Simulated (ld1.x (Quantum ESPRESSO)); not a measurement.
## Plane-wave convergence, TM potential for Sc

- Element: Sc (Z = 21)
- Generator: ld1.x (Quantum ESPRESSO) 7.5
- Type: norm-conserving Troullier–Martins (Kleinman–Bylander form)
- Functional: PBE
- Relativity: scalar-relativistic
- Frozen core: [Ne]
- Valence charge: 11
- Reference configuration: 3s2 3p6 3d1 4s2 4p0
- Partial waves: 3s (bound): rc 1.85 bohr; 3p (bound): rc 1.55 bohr; 3d (bound): rc 2.05 bohr
- Local potential: the d channel
- Core correction: none

Occupied shells without a wave of their own: 4s. They enter only through the test configuration that unscreens the potential.

The pseudo-atom Hamiltonian at the reference potential is diagonalised in spherical Bessel functions j_l(qr) that vanish at 20 bohr, with q² up to the cutoff. All-electron valence levels (Ry): 3s -4.0453, 4s -0.3074, 3p -2.4714, 4p -0.1078, 3d -0.2377.

How do the lowest levels (Ry) of each channel move with the cutoff, and are there ghosts?

```json
{"cutoff (Ry)": "8", "s #1": "-3.9997", "s #2": "-0.2956", "s #3": "0.0025", "p #1": "-1.5939", "p #2": "-0.0637", "d #1": "0.0252", "f #1": "0.1007", "Σ f·Δε (mRy)": "5700.7"}
{"cutoff (Ry)": "12", "s #1": "-4.0361", "s #2": "-0.3088", "s #3": "0.0003", "p #1": "-2.0701", "p #2": "-0.0842", "d #1": "0.0187", "f #1": "0.1007", "Σ f·Δε (mRy)": "2737.8"}
{"cutoff (Ry)": "15", "s #1": "-4.0365", "s #2": "-0.3122", "s #3": "-0.0003", "p #1": "-2.2843", "p #2": "-0.0931", "d #1": "0.0119", "f #1": "0.1007", "Σ f·Δε (mRy)": "1438.3"}
{"cutoff (Ry)": "21", "s #1": "-4.0401", "s #2": "-0.3192", "s #3": "-0.0016", "p #1": "-2.4180", "p #2": "-0.0992", "d #1": "-0.0436", "f #1": "0.1007", "Σ f·Δε (mRy)": "559.0"}
{"cutoff (Ry)": "25", "s #1": "-4.0423", "s #2": "-0.3224", "s #3": "-0.0023", "p #1": "-2.4546", "p #2": "-0.1013", "d #1": "-0.0874", "f #1": "0.1007", "Σ f·Δε (mRy)": "284.8"}
{"cutoff (Ry)": "35", "s #1": "-4.0449", "s #2": "-0.3321", "s #3": "-0.0043", "p #1": "-2.4706", "p #2": "-0.1030", "d #1": "-0.2015", "f #1": "0.1007", "Σ f·Δε (mRy)": "50.4"}
{"cutoff (Ry)": "45", "s #1": "-4.0450", "s #2": "-0.3358", "s #3": "-0.0051", "p #1": "-2.4711", "p #2": "-0.1033", "d #1": "-0.2327", "f #1": "0.1007", "Σ f·Δε (mRy)": "8.7"}
{"cutoff (Ry)": "50", "s #1": "-4.0451", "s #2": "-0.3364", "s #3": "-0.0052", "p #1": "-2.4711", "p #2": "-0.1033", "d #1": "-0.2367", "f #1": "0.1007", "Σ f·Δε (mRy)": "3.3"}
{"cutoff (Ry)": "60", "s #1": "-4.0453", "s #2": "-0.3365", "s #3": "-0.0052", "p #1": "-2.4712", "p #2": "-0.1033", "d #1": "-0.2375", "f #1": "0.1007", "Σ f·Δε (mRy)": "1.1"}
{"cutoff (Ry)": "70", "s #1": "-4.0453", "s #2": "-0.3365", "s #3": "-0.0052", "p #1": "-2.4713", "p #2": "-0.1033", "d #1": "-0.2376", "f #1": "0.1007", "Σ f·Δε (mRy)": "0.5"}
{"cutoff (Ry)": "90", "s #1": "-4.0453", "s #2": "-0.3365", "s #3": "-0.0053", "p #1": "-2.4714", "p #2": "-0.1033", "d #1": "-0.2376", "f #1": "0.1007", "Σ f·Δε (mRy)": "0.1"}
{"cutoff (Ry)": "400", "s #1": "-4.0453", "s #2": "-0.3365", "s #3": "-0.0053", "p #1": "-2.4714", "p #2": "-0.1033", "d #1": "-0.2377", "f #1": "0.1007", "Σ f·Δε (mRy)": "0.0"}
```

Result: no extra level below or beside the all-electron valence levels (s, p, d, f tested); 10 mRy is reached at 45 Ry and 1 mRy at 70 Ry.

The potential misses its own reference levels by up to 0.4 eV. Its largest configuration-test error is -2849 meV.

Cost: the run behind this needed 1.2 s on one thread (processor not recorded).
